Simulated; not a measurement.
Input (RI-MP2/def2-QZVPPD): A basis named .json is the Basis Set Exchange file of that set.

Input:
```yaml
crystal:
  periodic: [false, false, false]
  atoms:
    - {symbol: Ge, position_ang: [-0.00000000, -0.00000000, -0.04867710]}
    - {symbol: H, position_ang: [0.00000000, 0.00000000, 1.55766720]}
basis:
  gaussian:
    orbitals: def2-QZVPPD.json
    fitting: {mean_field: def2-universal-jkfit, correlation: def2-QZVPPD-RIFIT.json}
total_charge: 1
magnetization: {spin_polarized: false}
correlation: {method: mp2, electrons: outside_noble_gas}
```

Output:

```
WARN dft: RAYON_NUM_THREADS=1 ignored (pool sized by the plan → 1); use --threads N
Functional definition: HF
integrals: 0.05 GiB planned
284 factors; integrals over basis functions are off by at most 3.1e0 eV
379 factors; integrals over basis functions are off by at most 7.3e0 eV
mean field: 0.21 GiB planned
mean field evaluation 1: about -56481.4279 eV, gradient 1.1e1 eV
mean field evaluation 2: about -56481.7828 eV, gradient 5.2e0 eV
mean field evaluation 4: about -56481.8141 eV, gradient 4.4e-1 eV
mean field evaluation 8: about -56481.8144 eV, gradient 1.5e-6 eV
mean field -56481.81436269 eV, -2075.6683930802 hartree, gradient 1.5e-6 eV, S^2 0.000000; 0 other end points of the search recorded, 0 dependent functions left out
14 core orbitals not correlated
reference -56481.81436269 eV, -2075.6683930802 hartree; 2, 2 occupied and 112, 112 virtual orbitals, 379 factors
second order -1.88517217 eV of doubles, -0.00000000 eV of singles
Total energy: -56483.69953486 eV, -2075.7376718795 hartree
```
